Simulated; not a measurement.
Intended: C₃H₃, doublet (typed; the unrestricted solution is spin-contaminated), geometry from GFN2-xTB, the program with HF/def2-SV(P).

The program was given this input:
Input:
```yaml
crystal:
  periodic: [false, false, false]
  atoms:
    - {symbol: C, position_ang: [1.52871935, -0.01171294, 0.03074055]}
    - {symbol: C, position_ang: [0.33439631, -0.00256212, 0.00672427]}
    - {symbol: C, position_ang: [-1.12244328, 0.00860008, -0.02257087]}
    - {symbol: H, position_ang: [-1.47180365, -0.69722328, -0.77424870]}
    - {symbol: H, position_ang: [-1.50339066, -0.27910226, 0.95587959]}
    - {symbol: H, position_ang: [-1.46883993, 1.01037543, -0.27099463]}
basis:
  gaussian:
    orbitals: def2-SV_P_.json
hamiltonian:
  xc: hf
magnetization: {spin_polarized: true, initial_magnetization: 1}
scf: {max_iter: 200}
```
The basis file holds def2-SV(P) in the JSON format of the Basis Set Exchange.

The log (banner, timings and long lists left out):

```
Error: invalid value for `basis.gaussian`: such a run doesn't read scf.max_iter; remove what it names
```

Question: Why isn't this the intended calculation, and what should change?

Answer: A plane-wave key was typed in a Gaussian-basis run. The program stops before any SCF cycle: `Error: invalid value for 'basis.gaussian': such a run doesn't read scf.max_iter; remove what it names`. Mend: drop it.
```diff
 magnetization: {spin_polarized: true, initial_magnetization: 1}
-scf: {max_iter: 200}
```
The mended run converges to -115.10101 Eh.
